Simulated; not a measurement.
Question: These are the eigenvalues of the occupied orbitals of an atom or ion with whole-number occupations (Ry). Method: Dirac Kohn-Sham, PBE, spin-unpolarised, spherical densities, finite nucleus; Fermi nuclear charge, rms radius of each element as measured or else 0.836 A^(1/3) + 0.57 fm; computed with a radial shooting solver on a logarithmic mesh with Libxc functionals.

| orbital | eigenvalue |
|---|---|
| 1s1/2 | -10986.31 |
| 2s1/2 | -2137.630 |
| 2p1/2 | -2072.515 |
| 2p3/2 | -1595.799 |
| 3s1/2 | -556.8895 |
| 3p1/2 | -526.2059 |
| 3p3/2 | -413.4421 |
| 3d3/2 | -365.2229 |
| 3d5/2 | -343.9052 |
| 4s1/2 | -150.2149 |
| 4p1/2 | -135.7660 |
| 4p3/2 | -104.8846 |
| 4d3/2 | -82.13203 |
| 4d5/2 | -76.71532 |
| 4f5/2 | -46.73263 |
| 4f7/2 | -45.21017 |
| 5s1/2 | -35.12328 |
| 5p1/2 | -29.06161 |
| 5p3/2 | -20.93452 |
| 5d3/2 | -12.07633 |
| 5d5/2 | -10.88442 |
| 6s1/2 | -5.29921 |
| 6p1/2 | -3.48797 |
| 6p3/2 | -2.27168 |
| 5f5/2 | -1.15782 |
| 5f7/2 | -0.98594 |
| 7p1/2 | -0.51978 |
| 7p3/2 | -0.42753 |

Which element is it, and in what charge state? The configuration may be excited. Open shells, if any, are shared by 2j + 1.

Answer: Z = 102, nobelium, charge +1: No+ in [Rn] 5f14 7p1. The list shows which subshells hold electrons but not how many an open one holds; the 1s level, -5493.2 hartree, gives Z - s = 104.8 by -(Z - s)^2/2, which with screening and relativity narrows Z to a few neighbours, and the depths of the outer levels then fix element, charge and occupations together.

Time and hardware: the calculation behind this needed 0.23 s on one thread (processor not recorded).
